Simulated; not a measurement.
Mt XLI, 69 electrons, occupied as [Xe] 4f13 6s2 (not the ground configuration).

Method: scalar-relativistic Kohn-Sham, PBE, spin-unpolarised, spherical densities, finite nucleus; Fermi nuclear charge, rms radius 6.02 fm (estimated from 0.836 A^(1/3) + 0.57 fm); computed with a radial shooting solver on a logarithmic mesh with Libxc functionals.

Energy parts (hartree):
| part | energy |
|---|---|
| total | -42741.5610 |
| kinetic | 55543.5149 |
| electron-nucleus | -109161.8603 |
| Hartree | 11461.0358 |
| exchange-correlation | -584.2515 |

Orbitals (lengths in bohr, moments of r in powers of bohr; <r^-3> diverges for s and p1/2; r(max) is where P^2 peaks):
orbital  occ.  eigenvalue (hartree)    r(max)  <r^-3>
1s          2             -6612.446  0.005670       -
2s          2             -1371.169   0.03618       -
2p          6             -1062.888   0.03305  101800
3s          2             -403.3454    0.1042       -
3p          6             -320.5920    0.1118   26600
3d         10             -267.5697   0.09238    2434
4s          2             -149.1953    0.2297       -
4p          6             -121.9331    0.2541    7867
4d         10             -101.5352    0.2556   685.1
4f         13             -82.59919    0.2140   163.8
5s          2             -71.07517    0.4461       -
5p          6             -60.85191    0.4972    2731
5d          0             -52.41599    0.5288   235.9
6s          2             -41.60277    0.7679       -
6p          0             -36.83120    0.8479    1253

The highest occupied level is 6s at -1132.1 eV. The configuration is held as typed, so some empty levels lie below it. Summed over all electrons, <r^2> = 6.047 bohr^2, which gives a Langevin (diamagnetic) susceptibility term of -4.79 x 10^-6 cm^3/mol. The density falls to 0.001 e/bohr^3 at r = 1.46 bohr. The electron density at the nucleus is 3.08e+07 e/bohr^3 (large components only).

Time and hardware: the run behind this needed 0.19 s of wall time on one thread (processor not recorded).
